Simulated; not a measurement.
Sg II, configuration [Rn] 5f14 6d3 7s1 7p1 (not the ground configuration).

All-electron calculation, Dirac Kohn-Sham, PBE, spin-unpolarised, spherical densities, finite nucleus; open shells fill j = l - 1/2 first; Fermi nuclear charge, rms radius 5.97 fm (estimated from 0.836 A^(1/3) + 0.57 fm). Program: a radial shooting solver on a logarithmic mesh with Libxc functionals.

Energy parts (eV):
total: -1108733.36
kinetic: 1495459.51
electron-nucleus: -2989046.22
Hartree: 401956.69
exchange-correlation: -17103.35

Orbitals (lengths in bohr, moments of r in powers of bohr; r(max) is where P^2 peaks; r(90%) holds 90 % of the orbital's charge):
| orbital | occ. | eigenvalue (eV) | <1/r> | r(max) | <r> | r(90%) |
|---|---|---|---|---|---|---|
| 1s1/2 | 2 | -165125.5 | 162.6 | 0.006081 | 0.01088 | 0.0205 |
| 2s1/2 | 2 | -32680.75 | 42.71 | 0.03845 | 0.04470 | 0.0718 |
| 2p1/2 | 2 | -31749.91 | 42.99 | 0.02596 | 0.03523 | 0.0611 |
| 2p3/2 | 4 | -23779.22 | 26.91 | 0.03692 | 0.04757 | 0.0775 |
| 3s1/2 | 2 | -8617.631 | 15.19 | 0.1098 | 0.1176 | 0.175 |
| 3p1/2 | 2 | -8172.202 | 15.16 | 0.1004 | 0.1093 | 0.167 |
| 3p3/2 | 4 | -6269.577 | 10.88 | 0.1218 | 0.1313 | 0.197 |
| 3d3/2 | 4 | -5571.325 | 10.79 | 0.09254 | 0.1122 | 0.175 |
| 3d5/2 | 6 | -5224.473 | 10.07 | 0.09793 | 0.1184 | 0.183 |
| 4s1/2 | 2 | -2383.081 | 6.495 | 0.2432 | 0.2528 | 0.362 |
| 4p1/2 | 2 | -2169.920 | 6.403 | 0.2377 | 0.2488 | 0.361 |
| 4p3/2 | 4 | -1640.165 | 4.944 | 0.2774 | 0.2898 | 0.418 |
| 4d3/2 | 4 | -1306.430 | 4.774 | 0.2636 | 0.2820 | 0.417 |
| 4d5/2 | 6 | -1216.128 | 4.522 | 0.2741 | 0.2933 | 0.432 |
| 4f5/2 | 6 | -776.7692 | 4.298 | 0.2262 | 0.2738 | 0.418 |
| 4f7/2 | 8 | -750.8581 | 4.203 | 0.2307 | 0.2791 | 0.426 |
| 5s1/2 | 2 | -584.2993 | 2.978 | 0.4890 | 0.5067 | 0.714 |
| 5p1/2 | 2 | -492.4838 | 2.871 | 0.4958 | 0.5181 | 0.735 |
| 5p3/2 | 4 | -348.1372 | 2.304 | 0.5726 | 0.6018 | 0.854 |
| 5d3/2 | 4 | -214.1382 | 2.091 | 0.5984 | 0.6470 | 0.936 |
| 5d5/2 | 6 | -193.1632 | 1.987 | 0.6214 | 0.6740 | 0.976 |
| 6s1/2 | 2 | -99.3525 | 1.267 | 1.001 | 1.084 | 1.53 |
| 6p1/2 | 2 | -69.5957 | 1.147 | 1.067 | 1.182 | 1.69 |
| 6p3/2 | 4 | -44.4640 | 0.9025 | 1.276 | 1.439 | 2.07 |
| 5f5/2 | 6 | -40.8069 | 1.541 | 0.6977 | 0.8526 | 1.32 |
| 5f7/2 | 8 | -37.1076 | 1.498 | 0.7122 | 0.8765 | 1.36 |
| 7s1/2 | 1 | -14.5985 | 0.4542 | 2.450 | 2.791 | 4.03 |
| 6d3/2 | 3 | -13.2861 | 0.6201 | 1.647 | 2.071 | 3.17 |
| 6d5/2 | 0 | -11.6861 | 0.5754 | 1.753 | 2.223 | 3.41 |
| 7p1/2 | 1 | -9.0736 | 0.3686 | 2.921 | 3.403 | 4.99 |
| 7p3/2 | 0 | -6.7490 | 0.2983 | 3.589 | 4.157 | 6.07 |

The highest occupied level is 7p1/2 at -9.074 eV. The configuration is held as typed, so some empty levels lie below it. The electron density at the nucleus is 2.052e+07 e/bohr^3.

Time and hardware: the run behind this took 0.17 s (wall time) on one thread (processor not recorded).
